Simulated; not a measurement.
Basis-set extrapolation for C4H8BN, SMILES `B/C(=C\C)N=C` (PBE0-D4/def2-TZVP geometry, frozen core). Multiplicity 1, RHF reference.

```csv
,def2-TZVPP,def2-QZVPP
HF,-235.287133,-235.297833
MP2 correlation,-0.952860,-1.014155
CCSD(T) correlation,-1.047272,not run
```

Energies in hartree. Use E(X) = E(∞) + A·exp(−7.88·√X) for Hartree–Fock and E(X) = E(∞) + B·X^(−2.97) for correlation, with X = 3 and 4, and add CCSD(T) minus MP2 of the smaller set to the MP2 limit.

Task: What is the CCSD(T) energy at the basis-set limit?

Result: HF limit: -235.297833 + (-0.010700) × 0.13774 = -235.29931. MP2 limit: -1.014155 + (-0.061295) × 0.74074 = -1.05956. Higher-order term: -1.047272 − (-0.952860) = -0.09441. Total: -236.45328 hartree, 312.1 kJ/mol below CCSD(T)/def2-TZVPP.

Wall times of runs on this molecule (14 atoms): PBE0-D4/def2-TZVPP single point, 2 s; CCSD(T)/def2-TZVPP single point, 6.2 min. They ran on 4 threads of Intel Xeon Platinum 8559C. The hosts were shared, and the program was a development build.
